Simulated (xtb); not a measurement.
xtb input (GFN2-xTB):

```bash
xtb mol.xyz --gfn 2 --ohess tight --chrg -1 --uhf 0
```
mol.xyz:
```
9

O     -0.48872296    -0.06711529     1.07198071
B     -0.79377050    -0.19872267    -0.22974424
O     -2.02830687    -0.55564119    -0.78948020
O      0.34617636    -0.03411831    -1.02747125
Si     1.34907851     0.36360279     0.37137308
H     -2.61747112    -0.63491382    -0.01589710
H      2.55445504     0.54263717    -0.46739963
H      1.28571533     1.69194901     1.06189085
H      1.86926871    -0.73867807     1.24274460
```

End of the output:

```
optimized geometry written to: xtbopt.xyz

           -------------------------------------------------
          | TOTAL ENERGY              -17.593069508767 Eh   |
          | TOTAL ENTHALPY            -17.538455850666 Eh   |
          | TOTAL FREE ENERGY         -17.576097851137 Eh   |
          | GRADIENT NORM               0.000407467785 Eh/α |
          | HOMO-LUMO GAP               4.878255476818 eV   |
           -------------------------------------------------

------------------------------------------------------------------------
------------------------------------------------------------------------
 total:
 SCF:
 ANC optimizer:
 analytical hessian:
```

It need not be the lowest isomer of its formula. Whether it binds its extra electron was not tested at this geometry.
